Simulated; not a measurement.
Born–Oppenheimer molecular dynamics of FH7O2Si2 (12 atoms, charge 0, multiplicity 1). It starts at the highest image of a converged band. Of that band: Neighbouring images differ by up to 1.3 eV, so the band resolves the path poorly. A vibrational analysis at the climbing image gives one clearly imaginary mode, 1084i cm⁻¹: a first-order saddle point.

These are results of RHF/def2-SVP, not measurements.

* ensemble: NVE (velocity Verlet)
* time step: 0.5 fs
* steps asked: 200
* starting velocities drawn for: 100 K
* seed: 6954

First frame:

```xyz
12
Properties=species:S:1:pos:R:3
Si 0.072 1.108 0.217
O 1.468 0.672 -0.844
O -0.410 -0.467 0.470
Si -1.178 -1.894 0.276
H -1.047 1.685 -0.524
H 0.433 1.512 1.575
H 1.711 1.739 -0.810
F 1.107 2.713 -0.355
H 2.075 -0.028 -0.645
H -1.833 -2.300 1.538
H -0.195 -2.937 -0.105
H -2.203 -1.804 -0.791
```

Q: What does the run give?

A: All steps were run.

```json
{
  "steps done": "200",
  "time covered": "100 fs",
  "mean temperature over the second half": "818 K",
  "spread of the potential energy over the second half": "8.0 meV per atom",
  "mean potential energy of the second half above the start": "-77.4 meV per atom"
}
```

The conserved energy stayed within 0.16 meV per atom of its start (net change -0.15 meV per atom), so the integration is sound. The system heated up, since it started high on the potential surface and ran downhill. A run of 0.1 ps of so small a system gives no equilibrium averages. The orbitals stay closed-shell, which can raise the energy where a bond breaks towards radicals; this wasn't checked here.

Q: What happens to the structure?

A: The step under study would form Si1–F8, O2–H7 and break Si1–O2, H7–F8. These pairs go: Si1–F8 1.99 → 4.32 Å, O2–H7 1.09 → 3.37 Å, Si1–O2 1.81 → 1.66 Å, H7–F8 1.23 → 0.91 Å. In the last frame they stand as before the step (other bonds may differ from the relaxed reactants and products). It ends as FH + H6O2Si2. Pairs count as bonded within 1.25 times the sum of covalent radii (0.12 Å more for H–H). This is one draw of velocities; another would differ in detail.

Q: How do temperature and energy run in time?

A: 
| time (fs) | T (K) | potential energy less start (eV) | conserved less start (meV/atom) |
| --- | --- | --- | --- |
| 0.0 | 100 | 0.000 | 0.00 |
| 5.0 | 49 | 0.066 | 0.04 |
| 10.0 | 25 | 0.097 | 0.04 |
| 15.0 | 88 | 0.016 | 0.02 |
| 20.0 | 229 | -0.167 | -0.05 |
| 25.0 | 377 | -0.358 | 0.03 |
| 30.0 | 564 | -0.598 | 0.12 |
| 35.0 | 666 | -0.732 | -0.02 |
| 40.0 | 709 | -0.789 | -0.08 |
| 45.0 | 782 | -0.881 | 0.11 |
| 50.0 | 891 | -1.023 | 0.02 |
| 55.0 | 924 | -1.067 | -0.12 |
| 60.0 | 862 | -0.984 | 0.05 |
| 65.0 | 848 | -0.967 | 0.06 |
| 70.0 | 878 | -1.008 | -0.15 |
| 75.0 | 827 | -0.940 | 0.02 |
| 80.0 | 821 | -0.931 | 0.07 |
| 85.0 | 827 | -0.941 | -0.16 |
| 90.0 | 704 | -0.780 | 0.02 |
| 95.0 | 670 | -0.736 | 0.07 |
| 100.0 | 758 | -0.852 | -0.15 |

The run took 4.6 min on 2 threads of Arm Neoverse V1, on a shared host, peak memory 0.23 GiB.
